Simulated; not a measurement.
Input (PBE/def2-TZVPD):

Input:
```yaml
crystal:
  periodic: [false, false, false]
  atoms:
    - {symbol: C, position_ang: [1.59951538, 0.15149275, -0.15366794]}
    - {symbol: C, position_ang: [0.25502399, 0.08284761, 0.01213456]}
    - {symbol: C, position_ang: [-0.90220123, 0.56822586, 0.49468196]}
    - {symbol: C, position_ang: [-0.99828104, -0.69723888, -0.28027633]}
    - {symbol: H, position_ang: [2.13384734, -0.60624271, -0.70954776]}
    - {symbol: H, position_ang: [2.16889767, 0.96951352, 0.26855711]}
    - {symbol: H, position_ang: [-1.43781327, 1.31903454, 1.04643692]}
    - {symbol: H, position_ang: [-1.17571018, -1.63546410, 0.24500137]}
    - {symbol: H, position_ang: [-1.41356413, -0.67880528, -1.28768116]}
basis:
  gaussian:
    orbitals: def2-TZVPD
hamiltonian:
  xc: {name: PBE}
magnetization: {spin_polarized: true, initial_magnetization: 1}
output: {forces: true}
```

End of the output:

```
mean field evaluation 16: about -4221.7536 eV, gradient 2.5e-4 eV
mean field -4221.75356333 eV, -155.1465818452 hartree, gradient 8.5e-5 eV, S^2 0.763753; 0 other end points of the search recorded, 0 dependent functions left out
the calculation of the forces begins
reference -4221.75360863 eV, -155.1465835099 hartree; 15, 14 occupied and 178, 179 virtual orbitals, 951 factors
Total energy: -4221.75360863 eV, -155.1465835099 hartree
Atom 0 at     1.599515     0.151493    -0.153668 Å, force     0.041495    -0.009976    -0.012666 eV/Å
Atom 1 at     0.255024     0.082848     0.012135 Å, force     0.205686    -0.110951    -0.101172 eV/Å
Atom 2 at    -0.902201     0.568226     0.494682 Å, force    -0.266518     0.021412     0.054725 eV/Å
Atom 3 at    -0.998281    -0.697239    -0.280276 Å, force     0.039474     0.117734     0.067361 eV/Å
Atom 4 at     2.133847    -0.606243    -0.709548 Å, force     0.161913    -0.214815    -0.159209 eV/Å
Atom 5 at     2.168898     0.969514     0.268557 Å, force     0.165383     0.232375     0.119376 eV/Å
Atom 6 at    -1.437813     1.319035     1.046437 Å, force    -0.173743     0.226851     0.168557 eV/Å
Atom 7 at    -1.175710    -1.635464     0.245001 Å, force    -0.053881    -0.263893     0.143921 eV/Å
Atom 8 at    -1.413564    -0.678805    -1.287681 Å, force    -0.119807     0.001264    -0.280892 eV/Å
Dipole moment:    -0.036369     0.033105     0.026307 e Å
```

It need not be the lowest isomer of its formula.
